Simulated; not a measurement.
The numbers below are computed, except where a source is named.
Species: Rf. Configuration: [Rn] 5f14 7s1 7p3 (not the ground configuration).

Level of theory: Dirac Kohn-Sham, BLYP, spin-unpolarised, spherical densities, finite nucleus; open shells fill j = l - 1/2 first; Fermi nuclear charge, rms radius 5.95 fm (estimated from 0.836 A^(1/3) + 0.57 fm) (a radial shooting solver on a logarithmic mesh with Libxc functionals).

Energy parts (Ry):
part                        energy
total                  -77428.4648
kinetic                102718.1221
electron-nucleus      -207185.9999
Hartree                 28253.3870
exchange-correlation    -1213.9739

Orbitals (lengths in bohr, moments of r in powers of bohr; <r^-3> diverges for s and p1/2):
\begin{tabular}{lrrrr}
orbital & occ. & eigenvalue (Ry) & <r^4> & <r^-3> \\ \hline
1s1/2 & 2 & -11549.48 & 9.893e-08 & - \\
2s1/2 & 2 & -2266.250 & 0.00001250 & - \\
2p1/2 & 2 & -2199.505 & 6.791e-06 & - \\
2p3/2 & 4 & -1670.818 & 0.00001646 & 55720 \\
3s1/2 & 2 & -593.9203 & 0.0004451 & - \\
3p1/2 & 2 & -562.2289 & 0.0003663 & - \\
3p3/2 & 4 & -436.5909 & 0.0006946 & 14610 \\
3d3/2 & 4 & -386.8351 & 0.0004254 & 2632 \\
3d5/2 & 6 & -363.4954 & 0.0005050 & 1864 \\
4s1/2 & 2 & -162.1019 & 0.008541 & - \\
4p1/2 & 2 & -147.0588 & 0.008392 & - \\
4p3/2 & 4 & -112.3589 & 0.01469 & 4121 \\
4d3/2 & 4 & -88.72908 & 0.01439 & 715.6 \\
4d5/2 & 6 & -82.72557 & 0.01660 & 490.6 \\
4f5/2 & 6 & -51.59194 & 0.01470 & 129.6 \\
4f7/2 & 8 & -49.88610 & 0.01572 & 119.1 \\
5s1/2 & 2 & -38.70715 & 0.1336 & - \\
5p1/2 & 2 & -32.30841 & 0.1511 & - \\
5p3/2 & 4 & -22.99990 & 0.2688 & 1097 \\
5d3/2 & 4 & -13.65602 & 0.3955 & 165.9 \\
5d5/2 & 6 & -12.29723 & 0.4660 & 111.1 \\
5f5/2 & 6 & -1.84212 & 2.081 & 17.57 \\
5f7/2 & 8 & -1.62206 & 2.416 & 15.62 \\
6s1/2 & 2 & -6.09520 & 3.050 & - \\
6p1/2 & 2 & -4.09667 & 4.644 & - \\
6p3/2 & 4 & -2.57287 & 10.18 & 165.4 \\
7s1/2 & 1 & -0.65791 & 155.0 & - \\
7p1/2 & 2 & -0.30367 & 426.5 & - \\
7p3/2 & 1 & -0.17644 & 1084 & 13.40 \\
\end{tabular}

The highest occupied level is 7p3/2 at -2.401 eV. The density falls to 0.001 e/bohr^3 at r = 5.55 bohr.

Run time: the run behind this needed 0.24 s of wall time on one thread (processor not recorded).
